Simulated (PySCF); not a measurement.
**Dipole moment and polarisability of `CCc1cpccp1`**

Compound: C6H8P2.
Cartesian coordinates in Å at the GFN2-xTB level; atoms count from 1:
```
atom  x, y, z in Å
C1    -2.3171    0.5868   -0.4471
C2    -1.4997   -0.7045   -0.4749
C3    -0.0718   -0.4211   -0.0802
C4     0.2572   -0.4529    1.2525
P5     1.7678   -0.1200    2.0449
C6     2.8057    0.2763    0.7104
C7     2.4980    0.3151   -0.6249
P8     0.9882   -0.0156   -1.4153
H9    -1.8860    1.3158   -1.1315
H10   -3.3450    0.3933   -0.7446
H11   -2.3189    1.0154    0.5532
H12   -1.5264   -1.1204   -1.4854
H13   -1.9431   -1.4324    0.2084
H14   -0.5386   -0.7315    1.9402
H15    3.8256    0.5192    0.9939
H16    3.2965    0.5855   -1.3110
```

Level: CAM-B3LYP/def2-SVPD (PySCF), static field, nuclei fixed, core orbitals frozen in the response. The polarisability tensor in these axes (au):

```
x   138.92   8.51  11.09
y     8.51  81.65  -3.85
z    11.09  -3.85 139.83
```

Task: What are the eigenvalues, a third of the trace, and Δα (Δα² = ½Σ(αi − αj)² over the three pairs)?

Result: Principal values 79.91, 129.87 and 150.62 au; mean 120.13 au = 17.80 Å³ = 19.81 × 10⁻⁴⁰ C²·m²/J; Δα = 62.96 au (52 % of the mean).

Task: What is the dipole moment, and where does it point?

Result: (-0.60, 0.00, -0.14) D, 0.62 D in size, pointing from the negative to the positive side. Measured along this direction, the outermost atoms are H15 at the negative end and H10 at the positive end.

Task: What molar refraction does this α imply?

Result: Lorentz–Lorenz: R = (4π/3)N_A α = 2.5225 cm³/(mol·Å³) × 17.80 Å³ = 44.9 cm³/mol, in the limit of long wavelengths.

Task: What depolarisation ratio follows for Rayleigh scattering of linearly polarised light, taking the static tensor?

Result: ρ = 3Δα²/(45ᾱ² + 4Δα²) = 11891.1/(649446 + 15854.8) = 0.0179.

Task: In TDDFT the mean static polarisability is Σ f/ω² over all singlet excitations (ω in hartree). How much of it do the 8 lowest give? Their energies (eV) and oscillator strengths: 4.27, 0.1285; 4.39, 0.0674; 4.61, 0.0264; 4.75, 0.0001; 5.34, 0.0074; 5.43, 0.2500; 5.46, 0.0102; 5.73, 0.0010.

Result: They add up to 15.48 au, 12.9 % of the 120.13 au; the largest single term is 6.29 au, from the state at 5.43 eV. Terms in order: 5.22, 2.59, 0.92, 0.00, 0.19, 6.29, 0.25, 0.02 au. Higher excitations give the rest. The strengths listed sum to 0.491.

Task: Directions of the eigenvectors, and the extent of the frame along each?

Result: Largest value along (0.70, 0.05, 0.71), where the nuclei span 6.29 Å; middle along (-0.69, -0.18, 0.70), 5.16 Å; least along (-0.16, 0.98, 0.09), 2.57 Å. The response follows the extents in order.

Task: Find the Langevin capture rate constant for NH4+ (18.034 u) meeting this molecule (142.010 u), k = 2.342 × 10⁻⁹ cm³/s × √(α in Å³ / reduced mass in u).

Result: The reduced mass is 16.00 u, so k = 2.47 × 10⁻⁹ cm³/s. The formula leaves out the permanent dipole, which adds to the capture rate.

One conformer (not necessarily the lowest) at the GFN2-xTB geometry, without solvent, vibrations or thermal averaging.

The TDDFT CAM-B3LYP/def2-SVPD run behind this (16 atoms in its input) took 4 min of wall time on one thread of Intel Xeon at 2.5 GHz, with a peak memory of 1 GiB. The host was shared, so the time is rough.
